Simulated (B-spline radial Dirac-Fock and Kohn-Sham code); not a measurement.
**X-ray emission lines of Am**

System: neutral americium, [Rn] 5f7 7s2.

Calculated with a radial finite-basis atomic code, using relaxed Dirac-Fock hole states (ΔSCF) with Breit and QED corrections and a finite nucleus. A line energy is the difference of two single-hole energies; the list is a selection of electric-dipole transitions between resolved j subshells. Correlation and solid-state effects are left out.

```
 line  energy (eV)  wavelength (Å)  tabulated (eV)  difference (eV)
 Kβ2'     123798.4         0.10015        123817.0            -18.6
Kβ2''     123520.4         0.10038        123544.0            -23.6
  Kβ1     120261.0         0.10310        120284.0            -23.0
  Kβ3     119220.5         0.10400        119243.0            -22.5
  Kα1     106460.0         0.11646        106472.0            -12.0
  Kα2     102019.3         0.12153        102030.0            -10.7
  Lγ4      23580.3         0.52580         23589.0             -8.7
  Lγ6      22826.9         0.54315         22836.0             -9.1
  Lγ3      22641.8         0.54759         22643.0             -1.2
  Lγ2      22363.8         0.55440         22370.0             -6.2
  Lγ1      22062.4         0.56197         22072.0             -9.6
  Lγ5      21322.6         0.58147         21332.0             -9.4
  Lβ3      19104.3         0.64899         19110.0             -5.7
  Lβ1      18851.4         0.65769         18856.0             -4.6
  Lβ5      18396.4         0.67396               –                –
  Lβ7      18136.9         0.68360         18145.0             -8.1
  Lβ4      18063.8         0.68637         18069.0             -5.2
  Lβ2      17672.4         0.70157         17681.0             -8.6
 Lβ15      17621.8         0.70359         17630.0             -8.2
  Lβ6      16882.0         0.73442         16890.0             -8.0
   Lη      16810.4         0.73754         16819.0             -8.6
  Lα1      14615.3         0.84831         14620.0             -4.7
  Lα2      14410.7         0.86036         14414.0             -3.3
   Lℓ      12369.7          1.0023         12377.0             -7.3
   Mγ       3871.4          3.2026          3869.0             +2.4
   Mβ       3636.4          3.4095          3635.0             +1.4
  Mα1       3444.8          3.5991          3444.0             +0.8
  Mα2       3431.7          3.6129          3429.0             +2.7
  Mζ1       2723.1          4.5530          2725.0             -1.9
  Mζ2       2649.7          4.6791          2658.0             -8.3
```

The tabulated energies are for the element in its standard state (xraylib 4.2 line table). The largest relative deviation is 0.31 %.
